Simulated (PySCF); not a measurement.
Here is a job for PySCF on trimethyl(propyl)germane, with one C–H bond (C7–H22, atoms counted from 1) stretched to 1.8 times its length.
```python
from pyscf import gto, scf, mcscf
import numpy

mol = gto.Mole()
mol.atom = '''
    C     3.621349    0.070053    0.266057
    C     2.167173   -0.328299    0.488743
    C     1.214330    0.514795   -0.348079
    Ge   -0.711872    0.034671   -0.095417
    C    -1.021054   -1.861962   -0.607770
    C    -1.239902    0.285984    1.805462
    C    -1.829682    1.212768   -1.245377
    H     3.775483    1.113343    0.534596
    H     3.894672   -0.056474   -0.779702
    H     4.286372   -0.542430    0.871518
    H     1.919980   -0.213079    1.546711
    H     2.039147   -1.382674    0.232662
    H     1.467869    0.407117   -1.404084
    H     1.349518    1.568702   -0.099034
    H    -0.692142   -2.046526   -1.626140
    H    -2.077386   -2.106007   -0.544660
    H    -0.480815   -2.535480    0.050667
    H    -1.033133    1.300216    2.133948
    H    -0.698660   -0.397388    2.452829
    H    -2.302108    0.099592    1.933347
    H    -1.570367    1.090610   -2.292716
    H    -3.724959    0.783130   -1.034845
    H    -1.689196    2.256889   -0.982393
'''
mol.basis = 'sto-3g'
mol.charge = 0
mol.spin = 0
mol.verbose = 4
mol.build()

mf = scf.RHF(mol)
mf.kernel()
mc = mcscf.CASSCF(mf, 5, 4)
mc.fix_spin_(ss=0.0)
mc = mc.state_average_([0.5, 0.5])
mc.kernel()
```

**Question.** What SCF-reference HOMO-LUMO gap does SA2-CASSCF(4,5)/STO-3G (PySCF) give?

**Answer.** 13.62 eV

**Question.** What is the computed SCF-reference Mulliken (on the basis functions themselves) charges in atom order (SA2-CASSCF(4,5)/STO-3G)?

**Answer.** C1 -0.18, C2 -0.09, C3 -0.26, Ge4 0.77, C5 -0.34, C6 -0.34, C7 -0.25, H8 0.06, H9 0.06, H10 0.06, H11 0.05, H12 0.05, H13 0.04, H14 0.04, H15 0.05, H16 0.05, H17 0.05, H18 0.05, H19 0.05, H20 0.05, H21 0.05, H22 -0.07, H23 0.05

**Question.** Give the SCF-reference dipole moment at the level SA2-CASSCF(4,5)/STO-3G.

**Answer.** 0.85 D

**Question.** What nuclear repulsion energy does SA2-CASSCF(4,5)/STO-3G give?

**Answer.** 578.4148 Eh

**Question.** Predict the total energy of the lowest state from SA2-CASSCF(4,5)/STO-3G.

**Answer.** -2285.477223 Ha

**Question.** Give the SCF-reference HOMO energy at the level SA2-CASSCF(4,5)/STO-3G.

**Answer.** -7.52 eV
